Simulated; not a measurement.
Values are calculated unless marked as measured or tabulated.
Isoelectronic series with 23 electrons, all held in the configuration [Ar] 3d5, which need not be the ground one along the series. Level of theory: Dirac Kohn-Sham, BLYP, spin-unpolarised, spherical densities, point nucleus; open shells fill j = l - 1/2 first (a radial shooting solver on a logarithmic mesh with Libxc functionals). Total energies (hartree) and orbital eigenvalues (Ry) (* marks an orbital that is empty in some or all of the ions):

| ion | E (hartree) | 4p1/2* | 4s1/2* | 3d5/2 | 3d3/2 |
|---|---|---|---|---|---|
| Tm46+ | -11846.8448 | -165.9873 | -171.7739 | -281.9083 | -285.8580 |
| Yb47+ | -12239.6645 | -173.0040 | -178.9373 | -293.3121 | -297.5436 |
| Lu48+ | -12640.1065 | -180.1827 | -186.2644 | -304.9394 | -309.4678 |
| Hf49+ | -13048.2631 | -187.5252 | -193.7569 | -316.7904 | -321.6311 |
| Ta50+ | -13464.2302 | -195.0331 | -201.4167 | -328.8653 | -334.0344 |
| W51+ | -13888.1077 | -202.7083 | -209.2456 | -341.1640 | -346.6781 |
| Re52+ | -14319.9995 | -210.5527 | -217.2456 | -353.6868 | -359.5630 |
| Os53+ | -14760.0137 | -218.5683 | -225.4187 | -366.4336 | -372.6898 |
| Ir54+ | -15208.2628 | -226.7570 | -233.7670 | -379.4047 | -386.0592 |
| Pt55+ | -15664.8644 | -235.1210 | -242.2928 | -392.6001 | -399.6719 |
| Au56+ | -16129.9407 | -243.6626 | -250.9983 | -406.0200 | -413.5286 |
| Hg57+ | -16603.6194 | -252.3839 | -259.8858 | -419.6644 | -427.6302 |
| Tl58+ | -17086.0338 | -261.2876 | -268.9580 | -433.5335 | -441.9772 |
| Pb59+ | -17577.3229 | -270.3759 | -278.2173 | -447.6273 | -456.5706 |
| Bi60+ | -18077.6324 | -279.6516 | -287.6666 | -461.9461 | -471.4110 |
| Po61+ | -18587.1143 | -289.1175 | -297.3085 | -476.4899 | -486.4994 |
| At62+ | -19105.9279 | -298.7762 | -307.1461 | -491.2588 | -501.8365 |

Cost: 17 timed runs behind this took 0.08 s of wall time each, on one thread (processor not recorded).
